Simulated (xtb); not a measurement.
C6H12, charge +1, quartet, at a GFN2-xTB geometry of the parent state (a state made from the parent by changing its charge; the spin is typed, not shown lowest).

xtb was given this input:
```
$ xtb mol.xyz --gfn 2 --chrg 1 --uhf 3 --json

# file mol.xyz
18

C     -0.67842356     1.14566580    -0.71500841
C      0.72752875     1.22303846    -0.09487871
C      1.41426761    -0.10742425    -0.14976745
C      0.67842356    -1.14566580     0.71500841
C     -0.72752875    -1.22303846     0.09487871
C     -1.41426761     0.10742425     0.14976745
H     -0.62464672     0.81515136    -1.75139328
H     -1.17730116     2.11212942    -0.67533345
H      1.26233163     1.96163156    -0.70888014
H      0.67697377     1.60144391     0.92725319
H      1.51121961    -0.46166252    -1.17719904
H      2.42054828    -0.04330111     0.28820410
H      1.17730116    -2.11212942     0.67533345
H      0.62464672    -0.81515136     1.75139328
H     -1.26233163    -1.96163156     0.70888014
H     -0.67697377    -1.60144391    -0.92725319
H     -1.51121961     0.46166252     1.17719904
H     -2.42054828     0.04330111    -0.28820410
```

Question: What does this run give for the partial charges in atom order, total energy?

Answer: 
- partial charges in atom order = C1 -0.09, C2 -0.06, C3 -0.06, C4 -0.09, C5 -0.06, C6 -0.06, H7 0.10, H8 0.15, H9 0.13, H10 0.10, H11 0.10, H12 0.13, H13 0.15, H14 0.10, H15 0.13, H16 0.10, H17 0.10, H18 0.13
- total energy = -18.0104 Eh
